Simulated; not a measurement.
Program: an electronic-structure code.

The input (input.yaml):

```yaml
crystal:
  periodic: [false, false, false]
  atoms:
    - { symbol: C, position_ang: [-1.385882, 1.709733, -0.201728] }
    - { symbol: Al, position_ang: [-0.725741, -0.075729, -0.039696] }
    - { symbol: C, position_ang: [1.171365, -0.405605, 0.109127] }
    - { symbol: "N", position_ang: [1.687084, -1.854265, 0.231081] }
    - { symbol: H, position_ang: [-1.974664, 1.839955, -1.118319] }
    - { symbol: H, position_ang: [-2.056822, 1.966924, 0.627564] }
    - { symbol: H, position_ang: [-0.595254, 2.467655, -0.219144] }
    - { symbol: H, position_ang: [-1.669768, -1.246245, -0.024501] }
    - { symbol: H, position_ang: [1.707284, 0.025152, -0.756912] }
    - { symbol: H, position_ang: [1.587924, 0.129077, 0.982945] }
    - { symbol: H, position_ang: [1.221853, -2.354134, -0.588255] }
    - { symbol: H, position_ang: [1.109622, -2.257718, 1.031937] }
basis:
  gaussian: { orbitals: STO-3G }
hamiltonian:
  xc: r2scan
neb:
  order_check: false
  images: 7
  f_tol: 0.2
  max_iterations: 8
  initial_path: idpp
  final_atoms:
    - { symbol: C, position_ang: [-1.22857942, 1.36874296, -0.45512837] }
    - { symbol: Al, position_ang: [-0.66655291, -0.19219997, 0.50187101] }
    - { symbol: C, position_ang: [1.18425659, -0.39275916, 0.86991624] }
    - { symbol: "N", position_ang: [0.73318614, -1.11539633, -0.46031914] }
    - { symbol: H, position_ang: [-1.99589464, 1.14561542, -1.20671774] }
    - { symbol: H, position_ang: [-1.6642274, 2.12499855, 0.20936939] }
    - { symbol: H, position_ang: [-0.4039022, 1.86152044, -0.98410817] }
    - { symbol: H, position_ang: [-1.61962839, -1.17039629, 1.11991373] }
    - { symbol: H, position_ang: [1.95601524, 0.34779896, 0.61877392] }
    - { symbol: H, position_ang: [1.60785042, -1.14562208, 1.54875319] }
    - { symbol: H, position_ang: [0.92957282, -2.14536075, -0.43184123] }
```

Command:

```bash
$ dft run input.yaml --threads 1 --pin off --max-ram 2048MiB --backend cpu --events-out ev --progress --plain --runs-dir out
```

Does this input run?

The input was rejected before any iteration.

```
Error: invalid value for `neb.final_atoms`: lists 11 atoms but crystal.atoms has 12 — the final endpoint must contain the same atoms in the same order
```

Time and hardware: the r2SCAN/STO-3G path search behind this (12 atoms in its input) lasted 0.03 s of wall time on one thread of Intel Xeon at 2.7 GHz. The host was shared, and the program was a development build.
